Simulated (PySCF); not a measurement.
An unknown is described by computed data only.

Formula: C8H7P.

| Property | Result |
| --- | --- |
| Rotational structure | rotational constants A, B, C: 4.106, 0.813, 0.682 GHz [GFN2-xTB] |
| Polarisability | 118.4 au [wB97X-D/def2-SVPD] |
| NMR, other nuclei | isotropic shieldings of nuclei other than C and H, by class: 592 (1 P) ppm [GIAO PBE0/pcSseg-1] |
| 1H NMR | chemical shifts (computed TMS as zero) by class: 8.13 (2 H), 7.89 (1 H), 7.81 (2 H), 7.72 (1 H), 2.12 (1 H) ppm [GIAO PBE0/pcSseg-1] |
| UV, first state | lowest singlet excitation: 4.45 eV (279 nm, f = 0.197) [TDDFT wB97X-D/def2-SVPD] |
| Triplet | lowest triplet excitation (Tamm–Dancoff): 3.12 eV [TDA wB97X-D/def2-SVPD] |
| Dipole | 2.04 D [wB97X-D/def2-SVPD] |
| 13C NMR | chemical shifts (computed TMS as zero) by class: 138.6 (2 C), 135.8 (1 C), 134.2 (2 C), 132.6 (1 C), 132.5 (1 C), 114.2 (1 C) ppm [GIAO PBE0/pcSseg-1] |

Electronic properties: PySCF, gas phase, density fitting. Levels stand in brackets. Geometry: GFN2-xTB, one conformer, isolated molecule. Each NMR value is the plain mean over a class of atoms that symmetry, rotation or inversion makes alike.

Q: Propose a structure and show how it fits.

A: Numbering: `[CH:1]1=[C:2]([c:3]2[cH:4][cH:5][cH:6][cH:7][cH:8]2)[PH:9]1`. 8 carbons fall into 6 classes; from least to most shielded: aromatic CH carbon [C4/C8] (138.6 ppm, 2 C, up to 2.8 ppm apart in this geometry), aromatic CH carbon [C6] (135.8 ppm), aromatic CH carbon [C5/C7] (134.2 ppm, 2 C), fully substituted alkene carbon [C2] (132.6 ppm), substituted aromatic carbon [C3] (132.5 ppm), alkene CH carbon [C1] (114.2 ppm). Hydrogen classes from least to most shielded: 2 H on the ortho carbons, C4/C8 (8.13 ppm), 1 H on an alkene CH carbon, C1 (7.89 ppm), 2 H on the meta carbons, C5/C7 (7.81 ppm), 1 H on the para carbon, C6 (7.72 ppm), 1 H on a phosphine phosphorus, P9 (2.12 ppm). The other shieldings belong to: 592 ppm, phosphine phosphorus [P9]. By its constants the optimised geometry is an asymmetric top. Structure: `C1(c2ccccc2)PC=1`. Computed isomers that give other values at the same levels: `C#Cc1cpccc1C` (13C chemical shifts (computed TMS as zero) by class: 171.1 (1 C), 165.2 (1 C), 148.4 (1 C), 139.8 (1 C), 131.8 (1 C), 94.5 (1 C), 88.4 (1 C), 27.3 (1 C) ppm); `Cc1ccc(C#P)cc1` (13C chemical shifts (computed TMS as zero) by class: 177.8 (1 C), 146.0 (1 C), 142.6 (2 C), 134.0 (2 C), 130.0 (1 C), 24.6 (1 C) ppm); `c1ccc2[pH]ccc2c1` (13C chemical shifts (computed TMS as zero) by class: 152.7 (1 C), 148.5 (1 C), 148.0 (1 C), 139.2 (1 C), 135.7 (1 C), 132.9 (1 C), 130.8 (1 C), 129.4 (1 C) ppm). The assignments are read from this structure; whether some other isomer fits the data as well wasn't checked.

Conformer computed: `[CH:1]1=[C:2]([c:3]2[cH:4][cH:5][cH:6][cH:7][cH:8]2)[PH:9]1`: C1–C2–C3–C4 179°.

Wall-clock times with 16 atoms in the input: PBE0/pcSseg-1 NMR shielding (4 runs), 27 to 82 s each; TDDFT wB97X-D/def2-SVPD, 59 s. They ran on one thread of Arm Neoverse V2 or Intel Xeon Platinum 8488C (where recorded). Each time covers all that its run computed. Some hosts were shared with other jobs, which can slow a run.
